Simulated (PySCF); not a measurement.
All of these have the formula C2H10N2OSi2. Level of theory: TDDFT wB97X-D/def2-SVPD, vertical, gas phase, core orbitals frozen in the response in PySCF 2.14.0, density-fitted response routines. Geometries: GFN2-xTB; one conformer of each isolated species. Triplets are in the Tamm–Dancoff approximation.

A. `N[SiH2]C(=O)NC[SiH3]`
B. `C=C[Si](N)(N)O[SiH3]`
C. `C[C@H]1[SiH2]O[Si]1(N)N`

Lowest singlet levels (six at most, fewer where fewer were computed) with oscillator strengths:

1. 189 nm (f 0.019); 181 nm (f 0.018); 180 nm (f 0.074); 174 nm (f 0.030); 169 nm (f 0.100); 164 nm (f 0.299); T1 4.51 eV
2. 188 nm (f 0.092); 183 nm (f 0.032); 175 nm (f 0.028); 170 nm (f 0.022); 169 nm (f 0.026); 167 nm (f 0.006); T1 6.10 eV
3. 236 nm (f 0.004); 195 nm (f 0.013); 188 nm (f 0.045); 184 nm (f 0.052); 176 nm (f 0.035); 176 nm (f 0.008); T1 4.77 eV

**Question.** Match each spectrum to its molecule.

**Answer.** 1 = B, 2 = C, 3 = A.
- A: S1 at 5.25 eV, HOMO→LUMO (78%), HOMO-3→LUMO (9%); Löwdin shares by element: HOMO oxygen 31%, silicon 20% or more, hydrogen 17% or more, carbon 6% or more (atoms not listed hold the other 26%); LUMO carbon 31% or more, oxygen 19%, silicon 16% or more, nitrogen 15% or more (atoms not listed hold the other 19%); HOMO -9.00 and LUMO 1.27 eV.
- B: S1 at 6.55 eV, HOMO→LUMO (30%), HOMO-3→LUMO (21%), HOMO-1→LUMO (17%); Löwdin shares by element: HOMO nitrogen 65%, carbon 13% (atoms not listed hold the other 22%); LUMO carbon 63%, silicon 8% or more, hydrogen 5% or more (atoms not listed hold the other 25%); HOMO -9.27 and LUMO 1.59 eV.
- C: S1 at 6.59 eV, HOMO→LUMO (69%), HOMO→LUMO+1 (17%); Löwdin shares by element: HOMO carbon 29% or more, nitrogen 26% or more, silicon 19% (atoms not listed hold the other 26%); LUMO silicon 33%, carbon 19% (atoms not listed hold the other 48%); HOMO -8.97 and LUMO 1.84 eV.
B and C have S1 within 0.05 eV of each other; their strongest listed levels stand at 7.56 eV (f 0.299) and 6.59 eV (f 0.092).

Without π bonds the low states are Rydberg-like; a valence basis with one diffuse set may place them up to an eV too high.

Timing: 3 timed runs behind this (TDDFT wB97X-D/def2-SVPD; inputs of 17 atoms) took 1.7 to 1.9 min of wall time each, on one thread of Arm Neoverse N1 or Intel Xeon at 2.5 GHz. The hosts were shared with other jobs.
